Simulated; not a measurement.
Reactions of C2H5BOSe, SMILES `CBOC=[Se]`.

Isolated molecules relaxed with PBE0-D4/def2-TZVP; ΔE leaves out vibrations. CCSD(T)/CBS is the MP2 limit (def2-TZVPP, def2-QZVPP) plus CCSD(T) − MP2 in def2-TZVPP, frozen cores. This one scheme is used for every species. DFT in def2-TZVPP. For Ge, Se outer-core shells are correlated without core-valence functions, which leaves a few kJ/mol of doubt a bond. Scalar relativity is left out up to krypton. Each species was taken in one conformer, which may not be the lowest.

```json
{"reaction": "`CBOC=[Se]` + `CCS` → `CBSCC` + `OC=[Se]`", "CCSD(T)/CBS(def2) (kcal/mol)": "6.0"}
{"reaction": "`CBOC=[Se]` + `NCF` → `CBNCF` + `OC=[Se]`", "CCSD(T)/CBS(def2) (kcal/mol)": "-1.8"}
{"reaction": "`CBOC=[Se]` + `[SH][GeH3]` → `CB[S][GeH3]` + `OC=[Se]`", "CCSD(T)/CBS(def2) (kcal/mol)": "7.3"}
{"reaction": "`CBOC=[Se]` + `O[SiH2][SiH3]` → `CBO[SiH2][SiH3]` + `OC=[Se]`", "CCSD(T)/CBS(def2) (kcal/mol)": "?"}
{"reaction": "`CBOC=[Se]` + `[CH3][AlH2]` → `CB[CH2][AlH2]` + `OC=[Se]`", "CCSD(T)/CBS(def2) (kcal/mol)": "?"}
{"reaction": "`CBOC=[Se]` + `BS` → `BSBC` + `OC=[Se]`", "CCSD(T)/CBS(def2) (kcal/mol)": "13.5"}
{"reaction": "`CBOC=[Se]` + `PS` → `PSC=[Se]` + `CBO`", "CCSD(T)/CBS(def2) (kcal/mol)": "-11.4"}
```

Question: Fill in the missing values. (Estimate.)

Answer: The calculation gave: `CBOC=[Se]` + `O[SiH2][SiH3]` → `CBO[SiH2][SiH3]` + `OC=[Se]`: -3.3 kcal/mol; `CBOC=[Se]` + `[CH3][AlH2]` → `CB[CH2][AlH2]` + `OC=[Se]`: +21.0 kcal/mol.

Largest T1 diagnostic: 0.017, for `CBOC=[Se]`.

Wall times of runs on species here (5 to 14 atoms): PBE0-D4/def2-TZVPP single point (17 runs), 0.55 to 6 s each on 2 to 4 threads; CCSD(T)/def2-QZVPP single point (3 runs), 12 s to 6.2 min each on 2 threads. They ran on various AMD EPYC, Arm Neoverse and Intel Xeon processors (where recorded). Some hosts were shared with other jobs. The program was a development build.
